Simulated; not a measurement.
Reactions of CH₉NOSi₂, SMILES `CN([SiH3])[SiH2]O`.

Gas-phase electronic energies from the program, PBE0-D4/def2-TZVP geometries. CBS: MP2 limit from def2 TZ/QZ plus the TZ coupled-cluster correction, frozen cores. This one scheme is used for every species. DFT in def2-TZVPP. def2 core potentials past Kr. For Ge, W outer-core shells are correlated without core-valence functions, which leaves a few kJ/mol of doubt a bond. Scalar relativity is left out up to krypton. One conformer a species, not always the lowest.

| reaction | CCSD/CBS(def2) (kJ/mol) | ωB97M-V (kJ/mol) | PBE-D4 (kJ/mol) | CCSD(T)/CBS(def2) (kJ/mol) |
| --- | --- | --- | --- | --- |
| `CN([SiH3])[SiH2]O` + `C=C[SiH](C)O` → `C=C[SiH](C)O[SiH3]` + `CN[SiH2]O` | -59 | -55 | -49 | -56 |
| `CN([SiH3])[SiH2]O` + `[CH3][Al]([OH])[SiH3]` → `[CH3][Al]([SiH3])[O][SiH3]` + `CN[SiH2]O` | -60 | -56 | -49 | -56 |
| `CN([SiH3])[SiH2]O` + `[F][W]([F])([F])([F])=[S]` → `CN([SiH3])[SiH2]F` + `[OH][W]([F])([F])([F])=[S]` | -26 | -19 | -16 | -24 |
| `CN([SiH3])[SiH2]O` + `N[SiH](O)O` → `O[SiH2]N[SiH](O)O` + `CN[SiH3]` | -7 | -9 | -7 | -6 |
| `CN([SiH3])[SiH2]O` + H–F → `O[SiH2]F` + `CN[SiH3]` | -82 | -82 | -75 | -77 |
| `CN([SiH3])[SiH2]O` + `CB(O)F` → `CB(F)O[SiH3]` + `CN[SiH2]O` | -35 | -32 | -26 | -32 |
| `CN([SiH3])[SiH2]O` + `COBCl` → `CN([SiH3])[SiH3]` + `COB(O)Cl` | -14 | -17 | -19 | -14 |
| `CN([SiH3])[SiH2]O` + `[OH][Ge][F]` → `C[O][Ge][F]` + `O[SiH2]N[SiH3]` | 11 | 12 | 12 | 12 |
| `CN([SiH3])[SiH2]O` + `N[SiH2][SiH3]` → `O[SiH2]N[SiH2][SiH3]` + `CN[SiH3]` | -5 | -5 | -5 | -4 |
| `CN([SiH3])[SiH2]O` + `CNB[SiH3]` → `CN([SiH3])B[SiH3]` + `CN[SiH2]O` | 24 | 24 | 24 | 24 |

Largest T1 diagnostic: 0.021, for `[OH][W]([F])([F])([F])=[S]`.

Wall-clock times of runs on species here (2 to 16 atoms): PBE-D4/def2-TZVPP single point (26 runs), 0.2 to 7 s each on 2 to 4 threads, plus one NVIDIA H100 GPU for 4 of the runs; PBE0-D4/def2-TZVP vibrational analysis (19 runs), 1.2 s to 7.6 min each on 2 to 4 threads, plus one NVIDIA H100 GPU for 2 of the runs. They ran on various AMD EPYC, Arm Neoverse and Intel Xeon processors (where recorded). Some hosts and some GPUs were shared, and the program was a development build.
